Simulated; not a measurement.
A set of 12 reactions (ligand exchange), with CCSD(T)/CBS values in kJ/mol:

```
                                                                reaction      ΔE
                           `OBC(F)[SiH3]` + `NCS` → `OBNCS` + `FC[SiH3]`  -111.4
             `C=C=C=[N][AlH2]` + `OB1CC1` → `[AlH2][O]B1CC1` + `C=C=C=N`   -30.9
                        `C[CH](O)[SnH3]` + `FCS` → `FC[S][SnH3]` + `CCO`   -93.4
                  `O[CH2][GeH3]` + `C=C(N)O` → `C=C(N)[O][GeH3]` + CH₃OH   -48.6
               `CB[SiH2]N` + `N[SiH](S)Cl` → `N[SiH2]S[SiH](N)Cl` + `BC`  -102.0
        `FC([SiH3])CCl` + `[F][AlH][SH]` → `[F][AlH][S][SiH3]` + `FCCCl`   -86.1
`CS[Si]O[SiH3]` + `C[CH2][AlH][OH]` → `C[CH2][AlH][O][SiH3]` + `CS[Si]O`   -18.2
                                   `OBF` + `CC(=O)O` → `CC(=O)OBF` + H₂O    34.2
               `B/C=C/[SiH3]` + `BO[SiH2]S` → `BO[SiH2]S[SiH3]` + `BC=C`   -67.6
                               `FB(F)B(F)F` + `CCO` → `CCOB(F)F` + `FBF`  -166.7
 `[SiH3][SiH2][GeH3]` + `CC[SiH2]O` → `CC[SiH2]O[SiH3]` + `[SiH3][GeH3]`   -98.0
     `[F][Al]([SiH3])[SH]` + `CC[TeH]` → `CC[Te][SiH3]` + `[F][AlH][SH]`   -51.2
```

Isolated molecules relaxed with PBE0-D4/def2-TZVP; ΔE leaves out vibrations. CCSD(T)/CBS is the MP2 limit (def2-TZVPP, def2-QZVPP) plus CCSD(T) − MP2 in def2-TZVPP, frozen cores. This one scheme is used for every species. DFT in def2-TZVPP. B3LYP here is the variant with VWN-RPA as its local correlation; programs differ in this. def2 core potentials past Kr. For Ge, Sn, Te outer-core shells are correlated without core-valence functions, which leaves a few kJ/mol of doubt a bond. Scalar relativity is left out up to krypton. Each species was taken in one conformer, which may not be the lowest.

(1) Give the mean, mean absolute and largest difference (level minus CCSD(T)/CBS, kJ/mol) for: PBE-D4, PBE0-D4, ωB97X-V, PBE, r2SCAN, B3LYP, HF/def2-TZVPP, SCS-MP2/def2-TZVPP, CCSD/def2-TZVPP, CCSD(T)/def2-TZVPP, HF/def2-QZVPP, MP2/def2-QZVPP, SCS-MP2/def2-QZVPP, MP2/CBS(def2). (Estimate.)

The largest T1 diagnostic in the set is 0.016, for `C=C=C=[N][AlH2]` (customary mark 0.02).

CCSD(T)/CBS is a level of theory with its own doubt, and the functionals carry their triple-zeta basis error, so these figures describe this set and don't rank the functionals.

Results:

(1) The program gave:
```csv
level,mean,mean absolute,largest
PBE-D4,7.8,8.0,25.8
PBE0-D4,4.0,5.2,17.3
ωB97X-V,1.9,2.3,6.1
PBE,9.8,9.8,26.7
r2SCAN,2.3,3.7,9.0
B3LYP,4.0,5.1,14.8
HF/def2-TZVPP,-5.8,8.7,-28.5
SCS-MP2/def2-TZVPP,-2.3,4.2,-11.7
CCSD/def2-TZVPP,1.2,3.0,6.9
CCSD(T)/def2-TZVPP,1.5,2.5,6.3
HF/def2-QZVPP,-6.3,9.1,-31.5
MP2/def2-QZVPP,-3.5,4.9,-11.8
SCS-MP2/def2-QZVPP,-3.3,4.1,-12.6
MP2/CBS(def2),-4.0,5.2,-14.3
```

Wall-clock times of runs on species here (3 to 15 atoms): PBE-D4/def2-TZVPP single point (46 runs), 0.25 to 4.7 s each on 2 to 4 threads, plus one NVIDIA H100 GPU for 2 of the runs; wB97X-V/def2-TZVPP single point (46 runs), 0.5 to 16 s each on 2 to 4 threads, plus one NVIDIA H100 GPU for 2 of the runs; CCSD(T)/def2-QZVPP single point (9 runs), 1.4 s to 4.3 min each on 2 threads, plus one NVIDIA H100 GPU for 4 of the runs; PBE0-D4/def2-TZVP vibrational analysis (34 runs), 0.8 s to 5.2 min each on 2 to 4 threads. They ran on various AMD EPYC, Arm Neoverse and Intel Xeon processors (where recorded). Some hosts and some GPUs were shared with other jobs. The program was a development build.
